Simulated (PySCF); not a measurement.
The vertical singlet excitations below were computed for one of the candidates. Method: PySCF, TDDFT wB97X-D/def2-SVPD, vertical, gas phase, core orbitals frozen in the response. Geometries: PBE0-D3(BJ)/def2-SVP, one conformer each.

```csv
state,λ (nm),f
S1,215.8,0.917
S2,179.5,0.016
S3,175.7,0.0076
S4,173.6,0.0028
S5,170.8,0.0011
S6,169.2,0.0003
S7,166.9,0.018
S8,162.5,0.018
S9,160.3,0.0041
S10,156.5,0.014
```

Orbital energies (eV): HOMO-3 -11.31, HOMO-2 -10.89, HOMO-1 -10.15, HOMO -8.50, LUMO 0.75, LUMO+1 2.04, LUMO+2 2.27.

Question: Which structure fits? All have the formula C5H10OSi.
A. `O(C[C@]12C[C@H]1C2)[SiH3]`
B. `CO[C@@H]1C=CC[SiH2]1`
C. `C=C[C@@H]1CO[SiH2]C1`
D. `CC#CC[SiH2]OC`
E. `C=C/C=C/CO[SiH3]`

Answer: E. Its S1, at 5.74 eV, is the lowest among the candidates; the nearest of the others has S1 at 6.22 eV. S1 is HOMO→LUMO (97%). Löwdin shares by element: HOMO carbon 84% or more (atoms not listed hold the other 17%); LUMO carbon 76% or more (atoms not listed hold the other 24%). At the same level the other candidates give, for their lowest levels:
- `[SiH3]OC[C@]12C[C@H]1C2`: 173 nm (f 0.001); 168 nm (f 0.014); 162 nm (f 0.173); 155 nm (f 0.009); 154 nm (f 0.085); T1 6.84 eV; HOMO -9.07, LUMO 1.93 eV
- `CO[C@@H]1C=CC[SiH2]1`: 199 nm (f 0.025); 185 nm (f 0.028); 181 nm (f 0.005); 173 nm (f 0.156); 168 nm (f 0.012); T1 4.41 eV; HOMO -8.73, LUMO 1.95 eV
- `CC#CC[SiH2]OC`: 193 nm (f 0.000); 188 nm (f 0.020); 185 nm (f 0.001); 182 nm (f 0.002); 177 nm (f 0.010); T1 5.40 eV; HOMO -8.84, LUMO 2.12 eV
- `C=C[C@@H]1CO[SiH2]C1`: 173 nm (f 0.006); 171 nm (f 0.585); 164 nm (f 0.066); 161 nm (f 0.008); 159 nm (f 0.035); T1 4.48 eV; HOMO -9.34, LUMO 1.79 eV

Shape of the structure used: `[CH2:1]=[CH:2]/[CH:3]=[CH:4]/[CH2:5][O:6][SiH3:7]`: C1–C2–C3–C4 -179°, C3–C4–C5–O6 132°, C4–C5–O6–Si7 180°.
Triplets come from the Tamm–Dancoff approximation.

Without π bonds the low states are Rydberg-like; a valence basis with one diffuse set may place them up to an eV too high.

Run times: 5 timed runs behind this (TDDFT wB97X-D/def2-SVPD; inputs of 17 atoms) needed 79 s to 5.3 min of wall time each (median 3.6 min), on one thread of Arm Neoverse N1 or Arm Neoverse V2. The hosts were shared, so the times are rough.
